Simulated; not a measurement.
The mean radii <r> (bohr) of the occupied orbitals of an atom or ion are listed with their occupations. Method: scalar-relativistic Kohn-Sham, r2SCAN, spin-polarised, spherical densities, finite nucleus; meta-GGA in the generalised Kohn-Sham scheme; Fermi nuclear charge, rms radius of each element as measured or else 0.836 A^(1/3) + 0.57 fm; computed with a radial shooting solver on a logarithmic mesh with Libxc functionals.

| orbital | occ. | <r> |
|---|---|---|
| 1s down | 1 | 0.01105 |
| 1s up | 1 | 0.01105 |
| 2s up | 1 | 0.04633 |
| 2s down | 1 | 0.04633 |
| 2p up | 3 | 0.04520 |
| 2p down | 3 | 0.04520 |
| 3s down | 1 | 0.1202 |
| 3s up | 1 | 0.1202 |
| 3p down | 3 | 0.1278 |
| 3p up | 3 | 0.1278 |
| 3d up | 5 | 0.1173 |
| 3d down | 5 | 0.1173 |
| 4s up | 1 | 0.2571 |
| 4s down | 1 | 0.2571 |
| 4p up | 3 | 0.2832 |
| 4p down | 3 | 0.2832 |
| 4d up | 5 | 0.2925 |
| 4d down | 5 | 0.2925 |
| 4f up | 7 | 0.2806 |
| 4f down | 7 | 0.2806 |
| 5s up | 1 | 0.5173 |
| 5s down | 1 | 0.5173 |
| 5p up | 3 | 0.5904 |
| 5p down | 3 | 0.5905 |
| 5d up | 5 | 0.6751 |
| 5d down | 5 | 0.6751 |
| 6s up | 1 | 1.116 |
| 6s down | 1 | 1.110 |
| 6p up | 3 | 1.414 |
| 6p down | 3 | 1.401 |
| 5f up | 7 | 0.8991 |
| 5f down | 7 | 0.8932 |
| 7s up | 1 | 2.863 |
| 7s down | 1 | 2.975 |
| 6d up | 2 | 2.254 |

Name the element and its charge. Open shells, if any, are filled with parallel spins first.

Answer. Z = 105, dubnium, charge +1: Db+ in [Rn] 5f14 6d2 7s2. The 1s radius gives Z: for a bare nucleus <r> = (2 gamma + 1)/(2Z) with gamma = sqrt(1 - (Z/c)^2), 0.01088 bohr for Z = 105, and screening makes it slightly larger (0.01105 here). The occupations add up to 104, and the charge is Z minus that.

The calculation behind this needed 0.63 s (wall time) on one thread (processor not recorded).
